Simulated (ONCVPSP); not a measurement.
francium: ONCV pseudisation with PBE, fully relativistic reference atom.

The input file (ONCVPSP 4.0.1):

```
# ATOM AND REFERENCE CONFIGURATION
# atsym  z   nc   nv     iexc    psfile
  Fr 87.00   13    3        4      upf
#
#   n    l    f
    1    0    2.00
    2    0    2.00
    2    1    6.00
    3    0    2.00
    3    1    6.00
    3    2   10.00
    4    0    2.00
    4    1    6.00
    4    2   10.00
    4    3   14.00
    5    0    2.00
    5    1    6.00
    5    2   10.00
    6    0    2.00
    6    1    6.00
    7    1    1.00
#
# PSEUDOPOTENTIAL AND OPTIMIZATION
# lmax
    2
#
#   l,   rc,      ep,       ncon, nbas, qcut
    0    2.95    0.00    4    8    3.10
    1    4.00    0.00    4    7    4.20
    2    3.90    0.02    3    6    2.20
#
# LOCAL POTENTIAL
# lloc, lpopt,  rc(5),   dvloc0
    4    4    2.45    1.00
#
# VANDERBILT-KLEINMAN-BYLANDER PROJECTORs
# l, nproj, debl
    0    1    1.30
    1    2    3.90
    2    1    1.10
#
# MODEL CORE CHARGE
# icmod, fcfact, rcfact
    0    0.00    0.00
#
# LOG DERIVATIVE ANALYSIS
# epsh1, epsh2, depsh
   -3.00    5.00    0.02
#
# OUTPUT GRID
# rlmax, drl
    6.00    0.01
#
# TEST CONFIGURATIONS
# ncnf
    4
# nvcnf
#   n    l    f
    4
    6    0    2.00
    6    1    6.00
    7    1    0.00
    7    0    1.00
#
    3
    6    0    2.00
    6    1    6.00
    7    1    0.00
#
    4
    6    0    2.00
    6    1    6.00
    7    1    0.00
    7    0    0.50
#
    4
    6    0    2.00
    6    1    6.00
    7    1    0.00
    6    2    1.00
#
```

Command:

```bash
oncvpspr.x < Fr.dat > Fr.out
```

Resulting log (shortened: citation, most of the input echo, consistency checks and plot data are left out):

```
ONCVPSP  (Optimized Norm-Conservinng Vanderbilt PSeudopotential)
relativistic version 4.0.1

#   n    l    f        energy (Ha)
    1    0    2.00    -3.7195051D+03
    2    0    2.00    -6.7976226D+02
    2    1    6.00    -5.4715014D+02    -6.5409947D+02
    3    0    2.00    -1.6767567D+02
    3    1    6.00    -1.3180056D+02    -1.5606964D+02
    3    2   10.00    -1.0805979D+02    -1.1311436D+02
    4    0    2.00    -4.0596552D+01
    4    1    6.00    -2.9328699D+01    -3.5467889D+01
    4    2   10.00    -1.9930991D+01    -2.1072611D+01
    4    3   14.00    -8.8592631D+00    -9.1392173D+00
    5    0    2.00    -8.1656025D+00
    5    1    6.00    -4.9707663D+00    -6.2854324D+00
    5    2   10.00    -2.0831637D+00    -2.2655224D+00
    6    0    2.00    -1.0914841D+00
    6    1    6.00    -4.5517265D-01    -6.2388776D-01
    7    1    1.00    -4.4354170D-02    -5.2349932D-02

Reference configufation results
  iterations    27
  all-electron total energy (Ha)   -2.43286947D+04

Begin loop to  construct optimized pseudo wave functions
and semi-local pseudopoentials for all angular momenta

Calculating optimized projector #   1

 for l=   0

    Fraction of norm inside rc  0.964683
    Optimizing pswf for qcut=   3.11 a_B^-1,  ecut=   4.82 Ha
    Residual kinetic energy error=  1.30D-04 Ha

    Energy error per electron        Cutoff
         Ha          eV             Ha
         0.01000     0.27211        1.46
         0.00100     0.02721        3.23
         0.00010     0.00272        5.98
         0.00001     0.00027       19.25

Calculating optimized projector #   1

 for l=   1

    Fraction of norm inside rc  0.960265
    Optimizing pswf for qcut=   4.20 a_B^-1,  ecut=   8.81 Ha
    Residual kinetic energy error=  3.60D-08 Ha

    Energy error per electron        Cutoff
         Ha          eV             Ha
         0.01000     0.27211        2.21
         0.00100     0.02721        3.09
         0.00010     0.00272        3.66
         0.00001     0.00027        4.25

Calculating optimized projector #   2

 for l=   1

    Fraction of norm inside rc  0.036765
    Optimizing pswf for qcut=   4.20 a_B^-1,  ecut=   8.81 Ha
    Residual kinetic energy error=  2.20D-07 Ha

    Energy error per electron        Cutoff
         Ha          eV             Ha
         0.01000     0.27211        1.16
         0.00100     0.02721        2.10
         0.00010     0.00272        2.97
         0.00001     0.00027        6.51

Calculating optimized projector #   1

 for l=   1

    Fraction of norm inside rc  0.985518
    Optimizing pswf for qcut=   4.20 a_B^-1,  ecut=   8.81 Ha
    Residual kinetic energy error=  1.31D-08 Ha

    Energy error per electron        Cutoff
         Ha          eV             Ha
         0.01000     0.27211        3.02
         0.00100     0.02721        4.11
         0.00010     0.00272        5.08
         0.00001     0.00027        6.05

Calculating optimized projector #   2

 for l=   1

    Fraction of norm inside rc  0.064176
    Optimizing pswf for qcut=   4.20 a_B^-1,  ecut=   8.81 Ha
    Residual kinetic energy error=  2.99D-07 Ha

    Energy error per electron        Cutoff
         Ha          eV             Ha
         0.01000     0.27211        1.59
         0.00100     0.02721        2.75
         0.00010     0.00272        3.84
         0.00001     0.00027        6.38

WARNING wellstate: moderately localized bound state found for n= 6 l=  2
WARNING scattering state with energy  0.05000000
WARNING will be used for the first projector

   Wellstate for l =  2  n =  7 kap= -3
     eigenvalue =   0.0500
     asymptotic potential =   0.5500
     half-point radius = 20.9634

Calculating optimized projector #   1

 for l=   2

    Fraction of norm inside rc  0.209073
    Optimizing pswf for qcut=   2.20 a_B^-1,  ecut=   2.41 Ha
    Residual kinetic energy error=  4.45D-04 Ha

    Energy error per electron        Cutoff
         Ha          eV             Ha
         0.01000     0.27211        1.35
         0.00100     0.02721        2.21
         0.00010     0.00272        4.68
         0.00001     0.00027        9.39

   Wellstate for l =  2  n =  6 kap=  2
     eigenvalue =   0.0200

Calculating optimized projector #   1

 for l=   2

    Fraction of norm inside rc  0.367123
    Optimizing pswf for qcut=   2.20 a_B^-1,  ecut=   2.41 Ha
    Residual kinetic energy error=  7.14D-04 Ha

    Energy error per electron        Cutoff
         Ha          eV             Ha
         0.01000     0.27211        1.48
         0.00100     0.02721        2.44
         0.00010     0.00272        6.73
         0.00001     0.00027       10.39

Construct Vanderbilt / Kleinmman-Bylander projectors

B matrix Hermiticity error, ll=  1  kap= -2
   1   2    9.8461D-06

  Orthonormal projector coefficients  3.9679E-01 -1.2715E-01

B matrix Hermiticity error, ll=  1  kap=  1
   1   2    1.7371D-05

  Orthonormal projector coefficients  5.1325E-01 -3.2632E-01

 Orthonormal scalar projector coefficients, l =  1
  3.8674E-01 -1.2063E-01 -2.4880E-02  8.3824E-04

 Orthonormal spin-orbit projector coefficients, l =  1
  2.8800E-01 -2.5507E-01  2.4386E-02 -2.1725E-03

 Orthonormal scalar projector coefficients, l =  2
  6.2756E-01  2.9430E-03

 Orthonormal spin-orbit projector coefficients, l =  2
 -8.0372E-02  1.5320E-02

Pseudoatom total energy  -19.620280

Diagnostic tests using Vanderbilt-Kleinman-Bylander pseudopotentials
  relativistic with J = L +/- 1/2 projectors

   l  kap   rcore       rmatch      e in        delta e    norm test   slope test

   0  -1   2.9676341   3.0577379  -1.0914841   0.0000003   1.0000028   0.9999977

   1  -2   4.0022977   4.1238161  -0.4551727   0.0000000   1.0000614   1.0000610
   1   1   4.0022977   4.1238161  -0.6238878   0.0000002   1.0000791   1.0000753
   1  -2   4.0022977   4.1238161  -0.0443542   0.0000001   1.0000052   1.0000043
   1   1   4.0022977   4.1238161  -0.0523499   0.0000002   1.0000076   1.0000065

   2  -3   3.9076663   4.0263115   0.0500000  -0.0000215   0.9999855   0.9999855
   2   2   3.9076663   4.0263115  -0.0350883  -0.0000274   0.9999914   0.9999914

Diagnostic tests using Vanderbilt-Kleinman-Bylander pseudopotentials
  relativistic with scalar and spin-orbit non-local projectors

   l  kap   rcore       rmatch      e in        delta e    norm test   slope test

   0  -1   2.9676341   3.0577379  -1.0914841   0.0000003   1.0000028   0.9999977

   1  -2   4.0022977   4.1238161  -0.4551727   0.0000000   1.0000614   1.0000610
   1   1   4.0022977   4.1238161  -0.6238878   0.0000002   1.0000791   1.0000753
   1  -2   4.0022977   4.1238161  -0.0443542   0.0000001   1.0000052   1.0000043
   1   1   4.0022977   4.1238161  -0.0523499   0.0000002   1.0000076   1.0000065

   2  -3   3.9076663   4.0263115   0.0500000  -0.0000215   0.9999855   0.9999855
   2   2   3.9076663   4.0263115  -0.0350883  -0.0000274   0.9999914   0.9999914

Ghost test for J = L + 1/2

 Testing for bound ghosts
   n   l    E NL Schr. Eq   E Basis Diag.   E Cutoff

   1   0       -1.091484       -1.091480     21.67

   2   1       -0.455173       -0.455169     14.08
   3   1       -0.044354       -0.030540     14.08

   3   2       -0.035072       -0.029029      7.95

 Testing for highly-localized positive-energy ghosts
       l    <radius>/rc     E Basis Diag.   E Cutoff

Ghost test for J = L - 1/2

 Testing for bound ghosts
   n   l    E NL Schr. Eq   E Basis Diag.   E Cutoff

   1   0       -1.091484       -1.091480     21.67

   2   1       -0.623888       -0.623884     14.08
   3   1       -0.052350       -0.042945     14.08

   3   2       -0.039043       -0.034287      7.95

 Testing for highly-localized positive-energy ghosts
       l    <radius>/rc     E Basis Diag.   E Cutoff

Test configuration 0

   n   l kap    f        eae           eps        diff
   1   0  -1  2.0000-3719.50505558
   2   0  -1  2.0000 -679.76226094
   2   1  -2  4.0000 -547.15014205
   2   1   1  2.0000 -654.09946516
   3   0  -1  2.0000 -167.67566840
   3   1  -2  4.0000 -131.80056184
   3   1   1  2.0000 -156.06963541
   3   2  -3  6.0000 -108.05978866
   3   2   2  4.0000 -113.11436051
   4   0  -1  2.0000  -40.59655175
   4   1  -2  4.0000  -29.32869931
   4   1   1  2.0000  -35.46788921
   4   2  -3  6.0000  -19.93099111
   4   2   2  4.0000  -21.07261083
   4   3  -4  8.0000   -8.85926310
   4   3   3  6.0000   -9.13921728
   5   0  -1  2.0000   -8.16560251
   5   1  -2  4.0000   -4.97076630
   5   1   1  2.0000   -6.28543237
   5   2  -3  6.0000   -2.08316366
   5   2   2  4.0000   -2.26552244
   6   0  -1  2.0000   -1.09148415   -1.09148380    3.48E-07
   6   1  -2  4.0000   -0.45517265   -0.45517262    3.16E-08
   6   1   1  2.0000   -0.62388776   -0.62388760    1.52E-07
   7   1  -2  0.6667   -0.04435417   -0.04435410    6.50E-08
   7   1   1  0.3333   -0.05234993   -0.05234970    2.30E-07

    Total energies and differences
      AE_ref= -2.43286947E+04  AE_tst= -2.43286947E+04  dif=  0.00E+00
      PS_ref= -1.96202801E+01  PS_tst= -1.96202801E+01  dif=  2.49E-13
      PSP excitation error= -2.49E-13

Test configuration 1

psatom_r: WARNING lschvkbb convergence error n,l,kap,iter=   2   0  -1

ea(ii),et,emin,emax -2.183654E-01 -2.402019E-01 -2.402019E-01 -2.402019E-01
run_config_r: WARNING for fully non-local PS atom,
 WARNING no output for configuration 2

Test configuration 2

   n   l kap    f        eae           eps        diff
   1   0  -1  2.0000-3719.64655410
   2   0  -1  2.0000 -679.90366662
   2   1  -2  4.0000 -547.29154955
   2   1   1  2.0000 -654.24088617
   3   0  -1  2.0000 -167.81702665
   3   1  -2  4.0000 -131.94191827
   3   1   1  2.0000 -156.21099749
   3   2  -3  6.0000 -108.20114651
   3   2   2  4.0000 -113.25572010
   4   0  -1  2.0000  -40.73786991
   4   1  -2  4.0000  -29.47000982
   4   1   1  2.0000  -35.60920750
   4   2  -3  6.0000  -20.07229731
   4   2   2  4.0000  -21.21391969
   4   3  -4  8.0000   -9.00056522
   4   3   3  6.0000   -9.28052077
   5   0  -1  2.0000   -8.30680299
   5   1  -2  4.0000   -5.11192189
   5   1   1  2.0000   -6.42661914
   5   2  -3  6.0000   -2.22422376
   5   2   2  4.0000   -2.40660113
   6   0  -1  2.0000   -1.23194432   -1.23198563   -4.13E-05
   6   1  -2  4.0000   -0.59436658   -0.59435757    9.01E-06
   6   1   1  2.0000   -0.76383559   -0.76382540    1.02E-05
   7   1  -2  0.0000   -0.11838062   -0.11838062    0.00E+00
   7   1   1  0.0000   -0.13726697   -0.13726697    0.00E+00

    Total energies and differences
      AE_ref= -2.43286947E+04  AE_tst= -2.43286048E+04  dif=  8.99E-02
      PS_ref= -1.96202801E+01  PS_tst= -1.95303815E+01  dif=  8.99E-02
      PSP excitation error=  2.78E-06

Test configuration 3

psatom_r: WARNING lschvkbb convergence error n,l,kap,iter=   2   0  -1

ea(ii),et,emin,emax -2.183654E-01 -2.402019E-01 -2.402019E-01 -2.402019E-01
run_config_r: WARNING for fully non-local PS atom,
 WARNING no output for configuration 4

Test configuration 4

   n   l kap    f        eae           eps        diff
   1   0  -1  2.0000-3719.47599235
   2   0  -1  2.0000 -679.73257774
   2   1  -2  4.0000 -547.12046885
   2   1   1  2.0000 -654.06986937
   3   0  -1  2.0000 -167.64592279
   3   1  -2  4.0000 -131.77081817
   3   1   1  2.0000 -156.03989790
   3   2  -3  6.0000 -108.03001277
   3   2   2  4.0000 -113.08458450
   4   0  -1  2.0000  -40.56679038
   4   1  -2  4.0000  -29.29892842
   4   1   1  2.0000  -35.43812817
   4   2  -3  6.0000  -19.90120556
   4   2   2  4.0000  -21.04282895
   4   3  -4  8.0000   -8.82947332
   4   3   3  6.0000   -9.10942894
   5   0  -1  2.0000   -8.13571776
   5   1  -2  4.0000   -4.94085309
   5   1   1  2.0000   -6.25554238
   5   2  -3  6.0000   -2.05302373
   5   2   2  4.0000   -2.23542707
   6   0  -1  2.0000   -1.06049050   -1.06160808   -1.12E-03
   6   1  -2  4.0000   -0.42642351   -0.42677710   -3.54E-04
   6   1   1  2.0000   -0.59376576   -0.59429580   -5.30E-04
   7   1  -2  0.0000   -0.03389444   -0.11838062   -8.45E-02
   7   1   1  0.0000   -0.04070725   -0.13726697   -9.66E-02
   6   2  -3  0.6000   -0.02138412   -0.02135119    3.29E-05
   6   2   2  0.4000   -0.02422090   -0.02423246   -1.16E-05

    Total energies and differences
      AE_ref= -2.43286947E+04  AE_tst= -2.43286823E+04  dif=  1.24E-02
      PS_ref= -1.96202801E+01  PS_tst= -1.96078942E+01  dif=  1.24E-02
      PSP excitation error=  1.65E-05
```

The run took about 9.6 s on one core of a shared server CPU.
